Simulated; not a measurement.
Results of a calculation; reference values are marked as such.
Ra7+, configuration [Hg] 6p1 (the NIST ground configuration).

Level of theory: Dirac Kohn-Sham, BLYP, spin-unpolarised, spherical densities, finite nucleus; open shells fill j = l - 1/2 first; Fermi nuclear charge, rms radius 5.7211 fm (a radial shooting solver on a logarithmic mesh with Libxc functionals).

Energy parts (hartree):
part                       energy
total                 -25029.2124
kinetic                29951.4698
electron-nucleus      -63743.6718
Hartree                 9203.1548
exchange-correlation    -440.1652

Orbitals (lengths in bohr, moments of r in powers of bohr; <r^-3> diverges for s and p1/2):
orbital,occ.,eigenvalue (hartree),<r^-3>,<1/r>,<r^4>,small-component weight
1s1/2,2,-3821.598,-,113.4,2.477e-07,1.15e-01
2s1/2,2,-704.1044,-,28.42,0.00003436,2.68e-02
2p1/2,2,-678.6053,-,28.39,0.00001987,2.70e-02
2p3/2,4,-565.5696,30090,21.65,0.00003508,2.32e-02
3s1/2,2,-176.8460,-,10.38,0.001227,9.14e-03
3p1/2,2,-165.1496,-,10.30,0.001048,9.10e-03
3p3/2,4,-139.4205,7320,8.524,0.001588,8.00e-03
3d3/2,4,-120.3904,1296,8.427,0.001018,7.89e-03
3d5/2,6,-115.0536,1022,8.053,0.001149,7.60e-03
4s1/2,2,-45.59177,-,4.439,0.02562,3.25e-03
4p1/2,2,-40.37483,-,4.332,0.02640,3.16e-03
4p3/2,4,-33.82177,1880,3.720,0.03880,2.73e-03
4d3/2,4,-25.37064,308.5,3.534,0.04211,2.52e-03
4d5/2,6,-24.15289,237.2,3.403,0.04698,2.42e-03
4f5/2,6,-13.08930,56.38,3.114,0.05589,2.07e-03
4f7/2,8,-12.78632,53.05,3.064,0.05904,2.03e-03
5s1/2,2,-11.77694,-,1.932,0.5033,9.88e-04
5p1/2,2,-9.82831,-,1.819,0.6229,8.99e-04
5p3/2,4,-8.37808,414.1,1.597,0.9235,7.61e-04
5d3/2,4,-5.52603,54.24,1.370,1.681,5.82e-04
5d5/2,6,-5.31549,41.23,1.324,1.884,5.53e-04
5f5/2,0,-2.47248,4.512,0.8702,10.40,2.55e-04
5f7/2,0,-2.44939,4.228,0.8578,10.88,2.48e-04
6s1/2,2,-3.93625,-,0.8524,9.988,2.64e-04
6p1/2,1,-3.33760,-,0.7762,14.23,2.25e-04
6p3/2,0,-3.03649,87.65,0.7024,19.87,1.96e-04
7s1/2,0,-1.97228,-,0.4617,109.0,1.05e-04

The highest occupied level is 6p1/2 at -90.821 eV. The electron density at the nucleus is 4.436e+06 e/bohr^3. For comparison, the ionisation energy in NIST's Atomic Spectra Database is 97 eV (theoretical). In exact Kohn-Sham theory the highest level is minus the ionisation energy, but local and semilocal functionals leave it too shallow, through self-interaction and a potential that decays too fast; potentials with the right tail come closer.

Beside tabulated values, note that spin-unpolarised runs miss the spin-polarisation part of the exchange energy of open shells.

Run time: the calculation behind this took 0.14 s (wall time) on one thread (processor not recorded).
